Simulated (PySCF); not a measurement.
These 2 structures share the formula C3H7ClSi. Method: PySCF, PBE0-D3(BJ)/def2-SVP geometry optimisation, gas phase. One conformer each; no zero-point energy, no entropy. No frequencies were run at this level. Point groups hold within 0.08 Å.

Task: Order them by energy at this level, lowest first, and give relative energies in kJ/mol.
A. `C[Si]1(Cl)CC1`
B. `[CH2:1]=[CH:2][SiH2:3][CH2:4][Cl:5]` with C1–C2–Si3–C4 -126°, C2–Si3–C4–Cl5 -60°

Result: A (0.0), B (153.3).

As drawn, the lower has a three-membered ring, which the higher lacks; the higher has a C=C bond outside aromatic rings, which the lower lacks.

| SMILES | E (Eh) | E rel (kJ/mol) | dipole (D) | point group | A, B, C (MHz) |
| --- | --- | --- | --- | --- | --- |
| C[Si]1(Cl)CC1 | -867.52210 | 0.0 | 1.83 | near Cs | 4018, 2533, 1806 |
| C=C[SiH2]CCl | -867.46372 | 153.3 | 1.58 | C1 | 5979, 1520, 1312 |

Task: How do the relative energies change in single points at B3LYP/pcSseg-2 (no added dispersion term) on the same geometries?

Result: 
```csv
SMILES,PBE0-D3(BJ)/def2-SVP (kJ/mol),B3LYP/pcSseg-2 (kJ/mol),shift
C[Si]1(Cl)CC1,0.0,0.0,0.0
C=C[SiH2]CCl,153.3,130.1,-23.2
```

Each column counts from its own lowest isomer. The order is unchanged; the largest shift is 23.2 kJ/mol.

Wall time of the runs with 12 atoms in the input: B3LYP/pcSseg-2 NMR shielding (2 runs), 28 to 36 s each; PBE0-D3(BJ)/def2-SVP geometry optimisation (2 runs), 22 to 49 s each. They ran on one thread of Arm Neoverse V1 or Arm Neoverse V2. Each time covers all that its run computed. The hosts were shared with other jobs, which can slow a run.
